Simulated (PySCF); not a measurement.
imidazole (C3H4N2), singlet, at a GFN2-xTB geometry. Base run: MP2/6-31G* (PySCF).

Here is a job for PySCF.
```python
from pyscf import gto, scf, mp

mol = gto.M(
    atom='''
C    -0.879269   -0.763397    0.048585
C    -0.962022    0.564327   -0.254218
N     0.318058    1.038099   -0.184916
C     1.103340   -0.013495    0.152381
N     0.411577   -1.105822    0.298599
H    -1.662052   -1.492458    0.102696
H    -1.792416    1.191529   -0.504419
H     0.610086    1.986625   -0.353685
H     2.164639    0.063751    0.279140
''',
    basis='6-31g*',
    charge=0,
    spin=0,
    verbose=3,
)

mf = scf.RHF(mol)
mf.kernel()

pt = mp.MP2(mf)
pt.kernel()
print('E(MP2) = %.10f' % pt.e_tot)
```

Variants of this job, named by their change:

| change | ΔE vs base (mEh) | MP2 correlation (Eh) | basis functions | core-seconds (rough) |
|---|---|---|---|---|
| base | 0.000 | -0.70773 | 78 | 1 |
| cart = on | -19.203 | -0.72602 | 83 | 2 |
| density fitting = JK and correlation | 0.155 | -0.70773 | 78 | 0.5 |
| frozen = 4 | 9.731 | -0.69800 | 78 | 1 |
| frozen = 5 | [?] | [?] | 78 | 1 |
| frozen = 6 | 68.813 | -0.63892 | 78 | 1 |
| method = ccsd | [?] | -0.70773 | 78 | 10 |
| method = ccsd(t) | -50.983 | -0.70773 | 78 | 20 |
| method = cisd | 90.987 | - | 78 | 6 |

### Question
Complete the blanks.

### Answer

- frozen = 5, ΔE vs base (mEh): 12.361
- frozen = 5, MP2 correlation (Eh): -0.69537
- method = ccsd, ΔE vs base (mEh): -22.322
